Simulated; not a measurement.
**Nudged elastic band run: CuH8C20Cl3**

The input (input.yaml):

```yaml
crystal:
  lattice:
    - [5.048742, 0.0, 0.0]
    - [0.0, 5.048742, 0.0]
    - [0.0, 0.0, 16.800934]
  atoms:
    - { symbol: H, position: [0.4277868, 0.0, 0.0595205] }
    - { symbol: H, position: [0.0722132, 0.0, 0.0595205] }
    - { symbol: H, position: [0.9277868, 0.0, 0.0595205] }
    - { symbol: H, position: [0.5722132, 0.0, 0.0595205] }
    - { symbol: H, position: [0.4277868, 0.5, 0.0595205] }
    - { symbol: H, position: [0.0722132, 0.5, 0.0595205] }
    - { symbol: H, position: [0.9277868, 0.5, 0.0595205] }
    - { symbol: H, position: [0.5722132, 0.5, 0.0595205] }
    - { symbol: C, position: [0.25, 0.0, 0.0972982] }
    - { symbol: C, position: [0.75, 0.0, 0.0972982] }
    - { symbol: C, position: [0.25, 0.5, 0.0972982] }
    - { symbol: C, position: [0.75, 0.5, 0.0972982] }
    - { symbol: C, position: [0.25, 0.25, 0.1504202] }
    - { symbol: C, position: [0.75, 0.25, 0.1504202] }
    - { symbol: C, position: [0.25, 0.75, 0.1504202] }
    - { symbol: C, position: [0.75, 0.75, 0.1504202] }
    - { symbol: C, position: [-0.00360515, 0.24782055, 0.19859943] }
    - { symbol: C, position: [0.50343036, 0.25170278, 0.19837264] }
    - { symbol: C, position: [7.348e-05, 0.74881991, 0.20762175] }
    - { symbol: C, position: [0.49984397, 0.75135919, 0.2073946] }
    - { symbol: C, position: [-0.00318197, 0.01319836, 0.2585844] }
    - { symbol: C, position: [0.49903472, 0.01818912, 0.25589952] }
    - { symbol: C, position: [0.00090291, 0.48206907, 0.2556754] }
    - { symbol: C, position: [0.50282254, 0.48720956, 0.25752346] }
    - { symbol: C, position: [0.24936629, 0.10665134, 0.29971119] }
    - { symbol: C, position: [0.7420932, 0.08898991, 0.30464103] }
    - { symbol: C, position: [0.25125225, 0.39460548, 0.29868724] }
    - { symbol: C, position: [0.75624169, 0.41304494, 0.3041978] }
    - { symbol: Cl, position: [0.67903635, 0.00392694, 0.40498944] }
    - { symbol: Cl, position: [0.27680833, 0.40651991, 0.52243318] }
    - { symbol: Cl, position: [0.8130646, 0.50851387, 0.40164761] }
    - { symbol: Cu, position: [0.27275841, 0.25241915, 0.40668888] }
basis:
  ecutwfc: 420.0
kpoints:
  mp_grid: { grid: [3, 3, 1] }
hamiltonian:
  xc: lda
  pseudopotentials: { kind: paw, paw: { folder: soft_1 } }
scf:
  occupations: { method: fermi_dirac, width: 0.05 }
  lower_state_search: "off"
neb:
  images: 5
  f_tol: 0.05
  initial_path: linear
  max_iterations: 33
  optimiser: lbfgs
  constraints: [{ sites: [0, 1, 2, 3, 4, 5, 6, 7, 8, 9, 10, 11, 12, 13, 14, 15] }]
  final_atoms:
    - { symbol: H, position: [0.42778688, 0.0, 0.0595205] }
    - { symbol: H, position: [0.07221316, 0.0, 0.0595205] }
    - { symbol: H, position: [0.92778692, 0.0, 0.0595205] }
    - { symbol: H, position: [0.5722132, 0.0, 0.0595205] }
    - { symbol: H, position: [0.42778688, 0.50000004, 0.0595205] }
    - { symbol: H, position: [0.07221316, 0.50000004, 0.0595205] }
    - { symbol: H, position: [0.92778692, 0.50000004, 0.0595205] }
    - { symbol: H, position: [0.5722132, 0.50000004, 0.0595205] }
    - { symbol: C, position: [0.25000002, 0.0, 0.09729816] }
    - { symbol: C, position: [0.75000006, 0.0, 0.09729816] }
    - { symbol: C, position: [0.25000002, 0.50000004, 0.09729816] }
    - { symbol: C, position: [0.75000006, 0.50000004, 0.09729816] }
    - { symbol: C, position: [0.25000002, 0.25000002, 0.15042021] }
    - { symbol: C, position: [0.75000006, 0.25000002, 0.15042021] }
    - { symbol: C, position: [0.25000002, 0.75000006, 0.15042021] }
    - { symbol: C, position: [0.75000006, 0.75000006, 0.15042021] }
    - { symbol: C, position: [-0.00341294, 0.25175851, 0.19837555] }
    - { symbol: C, position: [0.50352848, 0.24786977, 0.19859471] }
    - { symbol: C, position: [0.00013849, 0.75140921, 0.20739692] }
    - { symbol: C, position: [0.49985921, 0.74886066, 0.20761823] }
    - { symbol: C, position: [0.00087465, 0.0182839, 0.25591888] }
    - { symbol: C, position: [0.50306022, 0.01329545, 0.25860062] }
    - { symbol: C, position: [-0.00292154, 0.48729711, 0.25750159] }
    - { symbol: C, position: [0.49897634, 0.48215217, 0.25564504] }
    - { symbol: C, position: [0.25048392, 0.10680398, 0.29972804] }
    - { symbol: C, position: [0.75777427, 0.08921658, 0.30464959] }
    - { symbol: C, position: [0.24862077, 0.39475133, 0.29868786] }
    - { symbol: C, position: [0.74363627, 0.41338025, 0.30415614] }
    - { symbol: Cl, position: [0.8204256, 0.00478335, 0.40507065] }
    - { symbol: Cl, position: [0.22390107, 0.40514965, 0.52259718] }
    - { symbol: Cl, position: [0.68706166, 0.50932645, 0.40152846] }
    - { symbol: Cu, position: [1.22730687, 0.25277948, 0.40669517] }
  order_check: true
```

Run as:

```bash
$ dft run input.yaml --threads 2 --pin off --max-ram 5120MiB --backend cpu --events-out ev --progress --plain --runs-dir out
```

Output, in part (warnings, iteration lines):

```
NEB end point (image 0): max|allowed force component| = 1.681e-2 eV/Å (the criterion of neb.relax_end_points is 1.000e-2)
NEB end point (image 6): max|allowed force component| = 6.220e-3 eV/Å (the criterion of neb.relax_end_points is 1.000e-2)
NEB iter   1: max|band force component| = 1.036e2 eV/Å  barrier→ = 47.6942 eV  barrier← = 47.6943 eV  Δτ_max = 0.2000 Å  (111 SCF iters)
NEB iter   2: max|band force component| = 4.110e1 eV/Å  barrier→ = 23.0297 eV  barrier← = 23.0297 eV  Δτ_max = 0.1756 Å  (53 SCF iters)
NEB iter   3: max|band force component| = 1.247e1 eV/Å  barrier→ = 16.1463 eV  barrier← = 16.1463 eV  Δτ_max = 0.0907 Å  (54 SCF iters)
NEB iter   4: max|band force component| = 7.348e0 eV/Å  barrier→ = 14.7750 eV  barrier← = 14.7750 eV  Δτ_max = 0.0983 Å  (51 SCF iters)
NEB iter   5: max|band force component| = 7.731e0 eV/Å  barrier→ = 13.8053 eV  barrier← = 13.8053 eV  Δτ_max = 0.1171 Å  (50 SCF iters)
NEB iter   6: max|band force component| = 1.029e1 eV/Å  barrier→ = 12.6567 eV  barrier← = 12.6567 eV  Δτ_max = 0.1587 Å  (47 SCF iters)
NEB iter   7: max|band force component| = 1.029e1 eV/Å  barrier→ = 11.0953 eV  barrier← = 11.0953 eV  Δτ_max = 0.1534 Å  (47 SCF iters)
NEB iter   8: max|band force component| = 1.130e1 eV/Å  barrier→ = 9.0119 eV  barrier← = 9.0119 eV  Δτ_max = 0.1828 Å  (49 SCF iters)
[... lines left out ...]
Error: NEB band did not converge after 33 iterations: max|band force component| = 2.63e-1 eV/Å (threshold 5.0e-2); raise `neb.max_iterations` in a new run, which can start from the last band evaluated (`neb.initial_path`, with `crystal.atoms` and `neb.final_atoms` set to its first and last images), …
```

The run ended unconverged. The band didn't meet its force threshold, so its energies are provisional: the largest band force was still 0.26 eV/Å, and over the last iterations the top moved between 2.04 and 2.09 eV. Limits of this set-up: coarse k mesh, thin slab, slab without dipole correction, PAW files made for another functional, a typed lattice constant that wasn't relaxed here.

Final band:

| image | path coordinate (Å) | energy (eV) |
| --- | --- | --- |
| 0 | 0.00 | 0.00 |
| 1 | 1.20 | 1.04 |
| 2 | 2.41 | 1.25 |
| 3 | 3.60 | 2.04 |
| 4 | 4.79 | 1.33 |
| 5 | 6.00 | 1.04 |
| 6 | 7.19 | 0.00 |

Time of the run: 35 min on 2 threads of Arm Neoverse V1, with other jobs on the host, peak memory 1.5 GiB.
